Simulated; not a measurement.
Molecule: sum formula CuO2H2 (charge 0, doublet). The spin state was set by rule; other spins were not relaxed. SMILES: [OH][Cu][OH]

Atoms: Cu1, O2, H3, O4, H5. Bonds: Cu1-O2, Cu1-O4, O2-H3, O4-H5. All values are for the planar cis conformer (C2v, both H atoms on the same side of the O-Cu-O axis); the other levels were started from the B3LYP-D3(BJ) structure.

Optimised bond lengths (Å) and angles (degrees) at several levels: HF/def2-TZVP with the program; r2SCAN/def2-TZVP with the program; B3LYP-D3(BJ)/def2-TZVP with the program; wB97X-V/def2-TZVP with the program; MP2/def2-TZVP with the program.

| coordinate | HF/def2-TZVP | r2SCAN/def2-TZVP | B3LYP-D3(BJ)/def2-TZVP | wB97X-V/def2-TZVP | MP2/def2-TZVP |
|---|---|---|---|---|---|
| Cu1-O2 | 1.781 | 1.744 | 1.754 | 1.739 | … |
| O2-H3 | 0.938 | 0.966 | 0.964 | 0.962 | … |
| O2-Cu1-O4 | 173.2 | 174.2 | 174.3 | 174.6 | … |
| Cu1-O2-H3 | 124.2 | 115.0 | 116.7 | 118.0 | … |

Fill in the missing entries.


- Cu1-O2, MP2/def2-TZVP: 1.759
- O2-H3, MP2/def2-TZVP: 0.961
- O2-Cu1-O4, MP2/def2-TZVP: 170.3
- Cu1-O2-H3, MP2/def2-TZVP: 118.5
